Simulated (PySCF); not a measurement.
IK, triplet, at the geometry of the source list (a higher spin typed on purpose: for a closed-shell molecule this is an excited state) (core potentials on I).

Here is a job for PySCF.
```python
from pyscf import gto, scf, dft

mol = gto.M(
    atom='''
K    -1.058900   -0.752200   -0.902200
I     1.058900    0.752200    0.902200
''',
    basis='def2-svpd',
    ecp={'I': 'def2-svpd'},
    charge=0,
    spin=2,
    verbose=4,
)

mf = dft.UKS(mol)
mf.xc = 'revpbe'
mf.grids.atom_grid = (99, 590)
mf.grids.prune = None
mf.kernel()
```

Q: What does this run give for the total energy, Mulliken (on the basis functions themselves) charges in atom order, nuclear repulsion energy, <S^2>, dipole moment?

A: 
- total energy = -897.433941 Ha
- Mulliken (on the basis functions themselves) charges in atom order = K1 -0.01, I2 0.01
- nuclear repulsion energy = 79.4702 Eh
- <S^2> = 2.001
- dipole moment = 2.53 D

These values belong to the state on which the SCF converged, which isn't shown to be the lowest.
